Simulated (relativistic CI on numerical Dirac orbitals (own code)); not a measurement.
**Hyperfine structure of Th XXIX, mass number 229**

Calculated at this level of theory: Dirac-Coulomb-Breit CI, orbitals from a KLI potential per configuration, QED by a radiative potential, unscaled Slater integrals (own radial code, finite nucleus).

Configuration list (outside the closed core [Kr] 4d10): 4f14 5s2, 4f14 5s 5p, 4f14 5s 5d, 4f14 5s 5f, 4f13 5s2 5p, 4f14 5p 5d, 4f14 5s 5g, 4f13 5s2 5d, 4f14 5p2, 4f13 5p3, 4f13 5p2 5d, 4f14 5d2, 4f13 5p 5d2, 4f13 5d3, 4f14 5f2, 4f13 5p 5f2, 4f13 5d 5f2. Double excitations out of closed p, d and f shells are left out; levels of such configurations are missing from the list, as are those of other unlisted configurations, and high levels can miss mixing partners.

Nuclear spin I = 5/2, μ = 0.46 μN, Q = 3.11 b (tables of Stone and Pyykkö). The electronic factors are computed for point nuclear moments, without core polarisation or the Bohr-Weisskopf and QED corrections.

| Level | E (cm⁻¹) | A (GHz) | B (GHz) |
| --- | --- | --- | --- |
| 4f14 5s 5p 3P°_1 | 489570 | 143.5 | -41 |
| 4f14 5s 5p 3P°_2 | 952325 | 59.2 | 197 |
| 4f14 5s 5p 1P°_1 | 1037778 | -45.71 | 140 |
| 4f13 5s2 5p 3D_3 | 1426612 | -8.142 | -13.1 |
| 4f14 5p2 3P_1 | 1500000 | -11.16 | 98.5 |
| 4f13 5s2 5p 3G_3 | 1505024 | 13.46 | -14.6 |
| 4f14 5p2 1D_2 | 1507149 | 19.53 | 169 |
| 4f14 5s 5d 3D_1 | 1791454 | -51.99 | 15.9 |

Levels with J = 0, under 50 % of one LS term, or S terms without an open s electron are left out. Small factors come from cancelling terms and can be off by tens of per cent or more.

At this charge energies of transitions that change n are usually good to better than 1 %, and those within a shell (Δn = 0) to a few per cent.

**Question.** Give the hyperfine levels of 4f14 5s 5p 3P°_1 relative to its centre of gravity.

**Answer.** With K = F(F + 1) − I(I + 1) − J(J + 1), E = AK/2 + B[¾K(K + 1) − I(I + 1)J(J + 1)]/[2I(2I − 1)J(2J − 1)]: F = 3/2: -530.9, F = 5/2: -110.7, F = 7/2: 348.4 GHz.

LS names give the leading component of a level, which can be under half, so a name can repeat, a term be missing and a line seem to break the LS rules.

Cost: the calculation behind this took 2 s (wall time) on one thread of Intel Xeon 6975P-C (Granite Rapids). The host was shared, so the time is rough.
